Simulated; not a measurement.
Molecule: OsO$_{3}$ (charge 0, singlet). 
Geometry from a B3LYP-D3(BJ)/def2-TZVP optimisation:
```xyz
4

Os     0.0000     0.0000     0.0000
O      1.6952    -0.0438     0.0045
O     -0.8096     1.4898    -0.0246
O     -0.8856    -1.4460     0.0201
```
Charge 0, spin multiplicity 1.

Property: vertical ionisation energy (to the doublet state of charge +1; each state is the SCF solution reached for its spin; the molecule has degenerate orbitals, so one determinant may break the symmetry; the UHF <S^2> is 2.29 for the doublet (pure: 0.75); for the doublet T1 is 0.119; for the singlet the Hartree-Fock reference is unstable and T1 is 0.031), in eV. Frozen core in correlated methods unless marked; unrestricted references for open shells; no spin-orbit coupling. Frozen are the shells of the preceding noble gas and the d and f shells that filled before the atom's block. Past Kr the def2 sets carry scalar-relativistic core potentials. 

```json
[
 {"level": "HF/def2-SVPD", "program": "unnamed code", "vertical ionisation energy (eV)": "9.01"},
 {"level": "HF/def2-TZVPPD", "program": "unnamed code", "vertical ionisation energy (eV)": "9.00"},
 {"level": "SVWN5/def2-TZVPD", "program": "unnamed code", "vertical ionisation energy (eV)": "11.40"},
 {"level": "PBE/def2-TZVPD", "program": "unnamed code", "vertical ionisation energy (eV)": "?"},
 {"level": "B3LYP/def2-TZVPD", "program": "unnamed code", "vertical ionisation energy (eV)": "11.43"},
 {"level": "wB97M-V/def2-TZVPD", "program": "unnamed code", "vertical ionisation energy (eV)": "11.49"},
 {"level": "MP2/def2-SVPD", "program": "unnamed code", "vertical ionisation energy (eV)": "?"},
 {"level": "SCS-MP2/def2-SVPD", "program": "unnamed code", "vertical ionisation energy (eV)": "?"},
 {"level": "CCSD(T)/def2-SVPD", "program": "unnamed code", "vertical ionisation energy (eV)": "11.43"}
]
```

**Question.** Fill in the missing entries.

**Answer.** 
- PBE/def2-TZVPD, vertical ionisation energy (eV): 11.03
- MP2/def2-SVPD, vertical ionisation energy (eV): 16.21
- SCS-MP2/def2-SVPD, vertical ionisation energy (eV): 15.78
